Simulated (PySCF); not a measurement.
F7Re (SMILES [F][Re]([F])([F])([F])([F])([F])[F]), singlet, geometry from GFN2-xTB (such geometries of metal compounds can be far from the true shape) (core potentials on Re); DF-MN15/def2-SV(P) in PySCF.

This input is right and runs as meant.

The PySCF input:
```python
from pyscf import gto, scf, dft

mol = gto.M(
    atom='''
Re    0.000000    0.000000    0.000000
F     0.265481    1.806122   -0.292297
F     0.043808   -0.289320   -1.747939
F    -0.043808    0.289320    1.747939
F    -1.657493    0.800273   -0.174002
F     0.860310   -1.610841    0.288189
F    -1.289868   -1.311526    0.184757
F     1.821569    0.315972   -0.006647
''',
    basis='def2-sv(p)',
    ecp={'Re': 'def2-sv(p)'},
    charge=0,
    spin=0,
    verbose=4,
)

mf = dft.RKS(mol)
mf.xc = 'mn15'
mf = mf.density_fit(auxbasis='def2-universal-jkfit')
mf.kernel()
```

It converges to -775.94022 Eh.

Edit:
```diff
 mf = mf.density_fit(auxbasis='def2-universal-jkfit')
-mf.kernel()
+mf.kernel
+print('E =', mf.e_tot)
```

**Question.** What happens when this is run?

**Answer.** mf.kernel was named but not called. No SCF is run; the script ends without an error and prints an energy of 0.

Edit:
```diff
 mf = dft.RKS(mol)
-mf.xc = 'mn15'
+mf.functional = 'mn15'
 mf = mf.density_fit(auxbasis='def2-universal-jkfit')
```

**Question.** What does the program do after this edit?

**Answer.** The functional was set on a name that is no attribute, so the default LDA ran. The run ends without an error, but with the wrong result: -772.22894 Eh against -775.94022 Eh for the correct input (3.71 Eh). Signs: functional in use LDA,VWN in place of mn15.

Edit:
```diff
     charge=0,
-    spin=0,
+    spin=2,
 )
-mf = dft.RKS(mol)
+mf = dft.UKS(mol)
 mf.xc = 'mn15'
```

**Question.** What happens when this is run?

**Answer.** The spin was typed as 2, another state of the same parity. The run ends without an error, but with the wrong result: -775.83505 Eh against -775.94022 Eh for the correct input (66.0 kcal/mol). Signs: electrons (alpha, beta) 40, 38 in place of 39, 39; <S^2> 2.00 in place of 0.00.

Edit:
```diff
 ''',
-    basis='def2-sv(p)',
-    ecp={'Re': 'def2-sv(p)'},
+    basis='6-311g**',
     charge=0,
```

**Question.** Predict the outcome of the edited job.

**Answer.** 6-311G** has no functions for one of the elements. The program stops before any SCF cycle: `pyscf.lib.exceptions.BasisNotFoundError: Basis set not found for Re in 6-311g**`.
